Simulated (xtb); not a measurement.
The aim was a calculation of C2H8Si, singlet, geometry from GFN2-xTB with GFN2-xTB with ALPB(water) (xtb 6.7.1).

Input for xtb:
```
$ xtb mol.xyz --gfn 2 --chrg 0 --uhf 0 --alpb water --json

# file mol.xyz
12

Si    0.03546107   -0.43348006   -0.37037273
C     1.45753028    0.73873281    0.08712166
C    -1.52290395    0.06040205    0.59567275
H     0.40740896   -1.81447085   -0.03255476
H    -0.23071309   -0.34547884   -1.81294296
H     1.21576604    1.77029475   -0.15390745
H     2.36525377    0.48151727   -0.45044984
H     1.68282158    0.69510725    1.14919776
H    -2.35613024   -0.59304426    0.35515928
H    -1.82783780    1.07758693    0.36542227
H    -1.36078226    0.00239943    1.66852748
```

The log (banner, timings and long lists left out):

```
########################################################################
[ERROR] Program stopped due to fatal error
-2- reading geometry input 'mol.xyz' failed
-1- Error: Atom number missmatch in xyz file
 --> mol.xyz:1:1-2
  |
1 | 12
  | ^^ found 11 atoms in input
  |
########################################################################
```

Task: What went wrong, and how is it mended?

Result: The first line of the XYZ file counts one atom too many. The program stops before any SCF cycle: `-1- Error: Atom number missmatch in xyz file`. Mend: give the true count.
```diff
 # file mol.xyz
-12
+11
```
The mended run converges to -10.07519 Eh.
